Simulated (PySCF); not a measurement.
CH3AlBrF, singlet, at a GFN2-xTB geometry (such geometries of metal compounds can be far from the true shape); HF/6-31G, IEF-PCM(water) in PySCF.

The PySCF input:
```python
from pyscf import gto, scf, solvent

mol = gto.M(
    atom='''
Al    0.34736365    0.47385183   -0.73721874
F     1.98756591    0.49596814   -0.91870092
Br   -0.40355790   -0.68029317    1.04978400
C    -0.83961951    1.40214747   -2.01233607
H    -1.44988680    2.16601824   -1.52464682
H    -1.53802853    0.71642968   -2.49790942
H    -0.25366174    1.89114137   -2.79371542
''',
    basis='6-31g',
    verbose=4,
)

mf = scf.RHF(mol)
mf = mf.PCM()
mf.with_solvent.method = 'IEF-PCM'
mf.with_solvent.eps = 78.3553
mf.kernel()
```

The log (banner, timings and long lists left out):

```
PySCF version 2.14.0

[INPUT] verbose = 4
[INPUT] num. atoms = 7
[INPUT] num. electrons = 66
[INPUT] charge = 0
[INPUT] spin (= nelec alpha-beta = 2S) = 0
[INPUT] symmetry False subgroup None
[INPUT] Mole.unit = angstrom
[INPUT] Symbol           X                Y                Z      unit          X                Y                Z       unit  Magmom
[INPUT]  1 Al     0.347363650000   0.473851830000  -0.737218740000 AA    0.656422164129   0.895450182324  -1.393141512497 Bohr   0.0
[INPUT]  2 F      1.987565910000   0.495968140000  -0.918700920000 AA    3.755955224422   0.937243951110  -1.736093129186 Bohr   0.0
[INPUT]  3 Br    -0.403557900000  -0.680293170000   1.049784000000 AA   -0.762613906405  -1.285567775712   1.983804249950 Bohr   0.0
[INPUT]  4 C     -0.839619510000   1.402147470000  -2.012336070000 AA   -1.586650922742   2.649674704552  -3.802764042884 Bohr   0.0
[INPUT]  5 H     -1.449886800000   2.166018240000  -1.524646820000 AA   -2.739888963622   4.093181254412  -2.881164926489 Bohr   0.0
[INPUT]  6 H     -1.538028530000   0.716429680000  -2.497909420000 AA   -2.906452693467   1.353855882710  -4.720364687771 Bohr   0.0
[INPUT]  7 H     -0.253661740000   1.891141370000  -2.793715420000 AA   -0.479351216881   3.573739252135  -5.279357013774 Bohr   0.0

nuclear repulsion = 289.15985335545
number of shells = 34
number of NR pGTOs = 192
number of NR cGTOs = 64
basis = 6-31g
ecp = {}

******** <class 'pyscf.solvent._attach_solvent.PCMRHF'> ********
method = PCMRHF
initial guess = minao
damping factor = 0
level_shift factor = 0
DIIS = <class 'pyscf.scf.diis.CDIIS'>
diis_start_cycle = 1
diis_space = 8
diis_damp = 0
SCF conv_tol = 1e-09
SCF conv_tol_grad = None
SCF max_cycles = 50
direct_scf = True
direct_scf_tol = 1e-13
******** <class 'pyscf.solvent.pcm.PCM'> (In testing) ********

WARN: PCM is an experimental feature. It is still in testing.
Features and APIs may be changed in the future.

lebedev_order = 29 (302 grids per sphere)
eps = 78.3553
frozen = False
Set gradient conv threshold to 3.16228e-05
Initial guess from minao.
PCM E_diel = -0.000810913725943135
Solvent Energy = -0.000810913725943135
init E= -2952.06213282754
  HOMO = -0.331111864484913  LUMO = 0.0150808324145499  gap/eV = 9.42038
PCM E_diel = -0.0268679193986881
Solvent Energy = -0.0268679193986881
cycle= 1 E= -2953.05135181493  delta_E= -0.989  |g|= 0.539  |ddm|= 2.14
  HOMO = -0.405936346337545  LUMO = 0.0880611871145547  gap/eV = 13.44236
PCM E_diel = -0.0194384728482708
Solvent Energy = -0.0194384728482708
cycle= 2 E= -2953.09839436746  delta_E= -0.047  |g|= 0.326  |ddm|= 0.743
  HOMO = -0.415524006754351  LUMO = 0.0889930299599664  gap/eV = 13.72861
PCM E_diel = -0.0211860516417766
Solvent Energy = -0.0211860516417766
cycle= 3 E= -2953.11437193733  delta_E= -0.016  |g|= 0.0308  |ddm|= 0.204
  HOMO = -0.417627999981636  LUMO = 0.0928977502500619  gap/eV = 13.89211
PCM E_diel = -0.0213226550944898
Solvent Energy = -0.0213226550944898
cycle= 4 E= -2953.11489566969  delta_E= -0.000524  |g|= 0.0101  |ddm|= 0.0701
  HOMO = -0.416696773443014  LUMO = 0.0929423179305582  gap/eV = 13.86799
PCM E_diel = -0.0213378855477526
Solvent Energy = -0.0213378855477526
cycle= 5 E= -2953.11492569851  delta_E= -3e-05  |g|= 0.00255  |ddm|= 0.0154
  HOMO = -0.416770298617552  LUMO = 0.0928504722327732  gap/eV = 13.86749
PCM E_diel = -0.0213456377192757
Solvent Energy = -0.0213456377192757
cycle= 6 E= -2953.11493043063  delta_E= -4.73e-06  |g|= 0.00077  |ddm|= 0.00675
  HOMO = -0.416975861437382  LUMO = 0.0928214574160213  gap/eV = 13.87229
PCM E_diel = -0.0213433469984615
Solvent Energy = -0.0213433469984615
cycle= 7 E= -2953.11493106364  delta_E= -6.33e-07  |g|= 0.000216  |ddm|= 0.00271
  HOMO = -0.416952170381652  LUMO = 0.0928278815054364  gap/eV = 13.87182
PCM E_diel = -0.0213380335030319
Solvent Energy = -0.0213380335030319
cycle= 8 E= -2953.11493110857  delta_E= -4.49e-08  |g|= 4.27e-05  |ddm|= 0.00078
  HOMO = -0.416962042177834  LUMO = 0.0928256031976753  gap/eV = 13.87203
PCM E_diel = -0.0213370435022418
Solvent Energy = -0.0213370435022418
cycle= 9 E= -2953.11493110974  delta_E= -1.17e-09  |g|= 1.48e-05  |ddm|= 0.000118
  HOMO = -0.416961752782725  LUMO = 0.0928259412262902  gap/eV = 13.87203
PCM E_diel = -0.0213368181992137
Solvent Energy = -0.0213368181992137
cycle= 10 E= -2953.11493110985  delta_E= -1.09e-10  |g|= 3.92e-06  |ddm|= 3.18e-05
  HOMO = -0.416961766124383  LUMO = 0.0928258959293009  gap/eV = 13.87203
PCM E_diel = -0.0213367525205546
Solvent Energy = -0.0213367525205546
Extra cycle  E= -2953.11493110987  delta_E= -1.73e-11  |g|= 1.8e-06  |ddm|= 8.91e-06
converged SCF energy = -2953.11493110987
```
